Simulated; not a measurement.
Polarisability of the iron ion Fe6+, [Ar] 3d2, at imaginary frequency. Calculated with a radial shooting solver on a logarithmic mesh with Libxc functionals: scalar-relativistic Kohn-Sham, LB94 model potential, spin-unpolarised, spherical densities, finite nucleus; Fermi nuclear charge, rms radius 3.7377 fm. Response by self-consistent Sternheimer equations with the Hartree and adiabatic LDA kernel, the relativistic mass of each level held fixed and spin-orbit coupling left out.

| w (hartree) | alpha1(iw) (bohr^3) |
|---|---|
| 0.00266 | 0.6825 |
| 0.0143 | 0.6825 |
| 0.0360 | 0.6824 |
| 0.0697 | 0.6820 |
| 0.118 | 0.6812 |
| 0.186 | 0.6794 |
| 0.280 | 0.6755 |
| 0.413 | 0.6674 |
| 0.605 | 0.6512 |
| 0.892 | 0.6188 |
| 1.35 | 0.5559 |
| 2.12 | 0.4446 |
| 3.59 | 0.2856 |
| 6.94 | 0.1274 |
| 17.5 | 0.03160 |

Static values: alpha1 = 0.6825 bohr^3 (0.1011 angstrom^3; uncoupled 0.9791). C6 = 1.067, triple-dipole C9 = 0.5252 atomic units. One-pole (London) frequency 4 C6 / (3 alpha1^2) = 3.055 hartree, against 4.495 for minus the highest occupied eigenvalue.

Time and hardware: the calculation behind this needed 0.3 s (wall time) on one thread (processor not recorded).
